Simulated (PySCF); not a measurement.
Method: PBE-D3(BJ)/def2-TZVP // BP86-D3(BJ)/def2-SVP in PySCF. All species are isolated molecules in the gas phase. One relaxed conformer stands for a flexible species; it need not be the lowest. 

Reference species: [Zr(OCH3)4] (neutral, multiplicity 1).

```json
{
  "HOMO–LUMO gap": "5.47 eV",
  "charge on the central atom (Mulliken)": "1.51 e",
  "HOMO": "-6.01 eV",
  "mean_distance_from_the_central_atom_to_its_bonded_neighbours": "1.945 Å"
}
```

Changed species: [W(=O)(OCH3)4] (M = W, oxo; the reference has M = Zr).

Problem. What does the change do to the HOMO–LUMO gap, charge on the central atom (Mulliken), HOMO and mean distance from the central atom to its bonded neighbours?

Solution. the HOMO–LUMO gap falls by 1.93 eV, to 3.54 eV; the charge on the central atom (Mulliken) decreases by 0.23 e, to 1.28 e; the HOMO decreases by 0.66 eV, to -6.67 eV; the mean distance from the central atom to its bonded neighbours falls by 0.062 Å, to 1.883 Å.
